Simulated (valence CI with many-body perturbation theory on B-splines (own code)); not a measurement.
## Forbidden lines of Og111+

Computed by valence CI with perturbative core correlation (CI+MBPT): five valence electrons over a frozen Dirac-Fock core [He], a basis of 9 s, 9 p, 8 d, 6 f, 3 g, 1 h functions for each j, with the one-electron correlation potential Σ1, the two-electron term Σ2, the three-electron term Σ3, Breit, model QED; selected CI, second order for the rest (own B-spline code, finite nucleus).

The last digits are not significant, and no measured levels were compared; by estimate large intervals hold to a few tenths of a per cent, small ones and those within an open d or f shell to about a per cent. Among the levels kept, up to 590 cm⁻¹ of a level comes from second order outside the variational space, and about a tenth of that is noise between levels of different J, which matters for small intervals. The start configuration was taken from a lighter ion of the sequence.

Lines 1 to 43 of 43 in falling wavelength, among levels below 308250 × 10³ cm⁻¹, chosen from the decays that carry over 1 % of a level's rate. Wavelengths and rates use the calculated energies. Electric multipoles are in the length gauge, E1 and E2 with the static RPA response of the core. S is in atomic units (e²a₀⁴ for E2 and M2, e²a₀⁶ for E3), for M1 in squared Bohr magnetons. Weak lines are less certain than strong ones. Lines between different terms over intervals too small for the method are left out, as are lines whose strength nearly cancels.

Levels are named by their leading jj configuration (3d3/2^4 stands for four electrons in 3d with j = 3/2), which in mixed levels can hold well under half, so a name can repeat and another be missing. Letters in brackets count levels of one name in rising energy.

```tsv
λ vac (Å)	Upper	Lower	Type	A (s⁻¹)	S (a.u.)
1.381	(2s^2 2p1/2^2 4p3/2) J=3/2	(2s^2 2p1/2^2 3p3/2) J=3/2	E2	2.87e+12	5.16e-05
0.9077	(2s^2 2p1/2^2 4d3/2) J=3/2	(2s^2 2p1/2^2 3s) J=1/2	E2	1.59e+13	3.49e-05
0.8938	(2s^2 2p1/2^2 4f5/2) J=5/2	(2s^2 2p1/2^2 3p1/2) J=1/2	E2	3.37e+13	1.03e-04
0.8187	(2s^2 2p1/2 2p3/2^2) J=3/2	(2s^2 2p1/2^2 2p3/2) J=3/2	M1	2.46e+13	2.00e+00
0.8187	(2s^2 2p1/2 2p3/2^2) J=3/2	(2s^2 2p1/2^2 2p3/2) J=3/2	E2	4.01e+11	5.27e-07
0.8183	(2s^2 2p1/2 2p3/2^2) J=5/2	(2s^2 2p1/2^2 2p3/2) J=3/2	M1	4.06e+12	4.95e-01
0.8183	(2s^2 2p1/2 2p3/2^2) J=5/2	(2s^2 2p1/2^2 2p3/2) J=3/2	E2	1.38e+12	2.72e-06
0.8160	(2s^2 2p1/2 2p3/2 3p1/2) J=3/2 [a]	(2s^2 2p1/2^2 3p1/2) J=1/2	M1	1.07e+13	8.66e-01
0.8160	(2s^2 2p1/2 2p3/2 3p1/2) J=1/2	(2s^2 2p1/2^2 3p1/2) J=1/2	M1	1.65e+13	6.65e-01
0.8160	(2s^2 2p1/2 2p3/2 3p1/2) J=5/2	(2s^2 2p1/2^2 3p1/2) J=1/2	E2	8.33e+11	1.61e-06
0.8119	(2s^2 2p3/2^3) J=3/2	(2s^2 2p1/2 2p3/2^2) J=1/2	M1	6.19e+12	4.92e-01
0.8114	(2s^2 2p1/2 2p3/2^2) J=1/2	(2s^2 2p1/2^2 2p3/2) J=3/2	M1	1.25e+13	4.95e-01
0.8114	(2s^2 2p1/2 2p3/2^2) J=1/2	(2s^2 2p1/2^2 2p3/2) J=3/2	E2	1.03e+12	6.45e-07
0.8083	(2s^2 2p1/2 2p3/2 3p1/2) J=3/2 [b]	(2s^2 2p1/2^2 3p1/2) J=1/2	M1	5.61e+12	4.39e-01
0.8051	(2s^2 2p3/2^3) J=3/2	(2s^2 2p1/2 2p3/2^2) J=5/2	M1	6.36e+12	4.92e-01
0.8051	(2s^2 2p3/2^3) J=3/2	(2s^2 2p1/2 2p3/2^2) J=5/2	E2	2.21e+12	2.67e-06
0.8048	(2s^2 2p3/2^3) J=3/2	(2s^2 2p1/2 2p3/2^2) J=3/2	M1	2.52e+13	1.95e+00
0.6031	(2s^2 2p1/2 2p3/2 3p1/2) J=3/2 [a]	(2s^2 2p1/2 2p3/2^2) J=1/2	E2	2.58e+12	7.36e-07
0.6031	(2s^2 2p1/2 2p3/2 3p1/2) J=3/2 [a]	(2s^2 2p1/2 2p3/2^2) J=1/2	M1	1.80e+12	5.84e-02
0.6031	(2s^2 2p1/2 2p3/2 3p1/2) J=1/2	(2s^2 2p1/2 2p3/2^2) J=1/2	M1	2.99e+12	4.87e-02
0.6031	(2s^2 2p1/2 2p3/2 3p1/2) J=5/2	(2s^2 2p1/2 2p3/2^2) J=1/2	E2	6.41e+12	2.74e-06
0.6006	(2s^2 2p1/2^2 3p1/2) J=1/2	(2s^2 2p1/2^2 2p3/2) J=3/2	E2	3.29e+13	4.59e-06
0.6006	(2s^2 2p1/2^2 3p1/2) J=1/2	(2s^2 2p1/2^2 2p3/2) J=3/2	M1	8.95e+12	1.44e-01
0.5994	(2s^2 2p1/2 2p3/2 3p1/2) J=3/2 [a]	(2s^2 2p1/2 2p3/2^2) J=5/2	M1	5.99e+12	1.91e-01
0.5994	(2s^2 2p1/2 2p3/2 3p1/2) J=3/2 [a]	(2s^2 2p1/2 2p3/2^2) J=5/2	E2	9.28e+11	2.56e-07
0.5994	(2s^2 2p1/2 2p3/2 3p1/2) J=1/2	(2s^2 2p1/2 2p3/2^2) J=5/2	E2	6.64e+12	9.17e-07
0.5994	(2s^2 2p1/2 2p3/2 3p1/2) J=5/2	(2s^2 2p1/2 2p3/2^2) J=5/2	E2	1.85e+13	7.66e-06
0.5994	(2s^2 2p1/2 2p3/2 3p1/2) J=5/2	(2s^2 2p1/2 2p3/2^2) J=5/2	M1	4.25e+12	2.04e-01
0.5992	(2s^2 2p1/2 2p3/2 3p1/2) J=3/2 [a]	(2s^2 2p1/2 2p3/2^2) J=3/2	E2	1.83e+13	5.05e-06
0.5992	(2s^2 2p1/2 2p3/2 3p1/2) J=1/2	(2s^2 2p1/2 2p3/2^2) J=3/2	E2	9.97e+12	1.37e-06
0.5992	(2s^2 2p1/2 2p3/2 3p1/2) J=1/2	(2s^2 2p1/2 2p3/2^2) J=3/2	M1	7.62e+12	1.21e-01
0.5992	(2s^2 2p1/2 2p3/2 3p1/2) J=5/2	(2s^2 2p1/2 2p3/2^2) J=3/2	E2	4.62e+12	1.91e-06
0.5989	(2s^2 2p1/2 2p3/2 3p1/2) J=3/2 [b]	(2s^2 2p1/2 2p3/2^2) J=1/2	E2	3.78e+12	1.04e-06
0.5952	(2s^2 2p1/2 2p3/2 3p1/2) J=3/2 [b]	(2s^2 2p1/2 2p3/2^2) J=5/2	E2	1.73e+13	4.62e-06
0.5950	(2s^2 2p1/2 2p3/2 3p1/2) J=3/2 [b]	(2s^2 2p1/2 2p3/2^2) J=3/2	M1	4.24e+12	1.32e-01
0.5950	(2s^2 2p1/2 2p3/2 3p1/2) J=3/2 [b]	(2s^2 2p1/2 2p3/2^2) J=3/2	E2	2.85e+12	7.60e-07
0.4939	(2s^2 2p1/2^2 3p3/2) J=3/2	(2s^2 2p1/2^2 2p3/2) J=3/2	E2	2.42e+13	2.54e-06
0.3638	(2s^2 2p1/2^2 4p3/2) J=3/2	(2s^2 2p1/2^2 2p3/2) J=3/2	E2	9.32e+12	2.12e-07
0.3592	(2s^2 2p1/2^2 4f5/2) J=5/2	(2s^2 2p1/2^2 2p3/2) J=3/2	E2	2.59e+13	8.31e-07
0.3576	(2s^2 2p1/2^2 4f7/2) J=7/2	(2s^2 2p1/2^2 2p3/2) J=3/2	E2	1.05e+14	4.38e-06
0.3460	(2s^2 2p1/2 2p3/2 3p1/2) J=3/2 [a]	(2s^2 2p1/2^2 2p3/2) J=3/2	M1	6.12e+11	3.76e-03
0.3460	(2s^2 2p1/2 2p3/2 3p1/2) J=1/2	(2s^2 2p1/2^2 2p3/2) J=3/2	M1	6.25e+11	1.92e-03
0.3460	(2s^2 2p1/2 2p3/2 3p1/2) J=5/2	(2s^2 2p1/2^2 2p3/2) J=3/2	M1	6.01e+11	5.53e-03
```

The calculation behind this took 2 min (wall time) on one thread of Arm Neoverse V2. The host was shared with other jobs.
